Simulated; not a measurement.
Values are calculated unless marked as measured or tabulated.
All-electron atom: Mt in [Rn] 5f14 6d7 7s2 (a chosen configuration; the ground configuration is not known). Code: a radial shooting solver on a logarithmic mesh with Libxc functionals. Model: Dirac Kohn-Sham, BLYP, spin-unpolarised, spherical densities, point nucleus; open shells fill j = l - 1/2 first.

Unscreened Slater integrals over Kohn-Sham orbitals (eV). Large and small components are both included.

| integral | value |
|---|---|
| F0(6d5/2,6d5/2) | 11.816 |
| F2(6d5/2,6d5/2) | 6.0591 |
| F4(6d5/2,6d5/2) | 3.9754 |
| F0(6d5/2,6d3/2) | 12.362 |
| F2(6d5/2,6d3/2) | 6.3467 |
| G2(6d5/2,6d3/2) | 6.3103 |
| G4(6d5/2,6d3/2) | 4.1569 |
| F0(6d5/2,7s1/2) | 10.044 |
| G2(6d5/2,7s1/2) | 3.9326 |
| F0(6d5/2,6p3/2) | 14.047 |
| F2(6d5/2,6p3/2) | 6.6057 |
| G1(6d5/2,6p3/2) | 7.3868 |
| G3(6d5/2,6p3/2) | 4.6012 |
| F0(6d3/2,6d3/2) | 12.990 |
| F2(6d3/2,6d3/2) | 6.7424 |
| F0(6d3/2,7s1/2) | 10.341 |
| G2(6d3/2,7s1/2) | 3.5513 |
| F0(6d3/2,6p3/2) | 14.992 |
| F2(6d3/2,6p3/2) | 7.4112 |
| G1(6d3/2,6p3/2) | 8.7709 |
| G3(6d3/2,6p3/2) | 5.4589 |
| F0(7s1/2,7s1/2) | 9.0799 |
| F0(7s1/2,6p3/2) | 11.122 |
| G1(7s1/2,6p3/2) | 1.5419 |
| F0(6p3/2,6p3/2) | 18.400 |
| F2(6p3/2,6p3/2) | 10.060 |

Timing: the run behind this took 0.31 s of wall time on one thread (processor not recorded).
